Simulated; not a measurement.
Task: Neutral uranium: order these configurations by energy. Method: Dirac Kohn-Sham, PBE, spin-unpolarised, spherical densities, finite nucleus; Fermi nuclear charge, rms radius of each element as measured or else 0.836 A^(1/3) + 0.57 fm; computed with a radial shooting solver on a logarithmic mesh with Libxc functionals. Sub-shells are occupied by j as written (lower j first in brackets). [Rn] 5f(5/2: 2, 7/2: 0) 6d(3/2: 1, 5/2: 0) 7s2 7p(1/2: 1, 3/2: 0); [Rn] 5f(5/2: 2, 7/2: 0) 6d(3/2: 2, 5/2: 0) 7s2; [Rn] 5f(5/2: 3, 7/2: 0) 6d(3/2: 1, 5/2: 0) 7s2; [Rn] 5f(5/2: 3, 7/2: 0) 7s2 7p(1/2: 1, 3/2: 0); [Rn] 5f(5/2: 4, 7/2: 0) 7s2.

Result: From the lowest, in eV above it: [Rn] 5f(5/2: 3, 7/2: 0) 6d(3/2: 1, 5/2: 0) 7s2 0.000; [Rn] 5f(5/2: 4, 7/2: 0) 7s2 0.072; [Rn] 5f(5/2: 3, 7/2: 0) 7s2 7p(1/2: 1, 3/2: 0) 1.313; [Rn] 5f(5/2: 2, 7/2: 0) 6d(3/2: 2, 5/2: 0) 7s2 1.915; [Rn] 5f(5/2: 2, 7/2: 0) 6d(3/2: 1, 5/2: 0) 7s2 7p(1/2: 1, 3/2: 0) 3.944.

Time and hardware: 5 timed runs behind this took 0.22 to 3.7 s of wall time each (median 0.22 s), on one thread (processor not recorded).
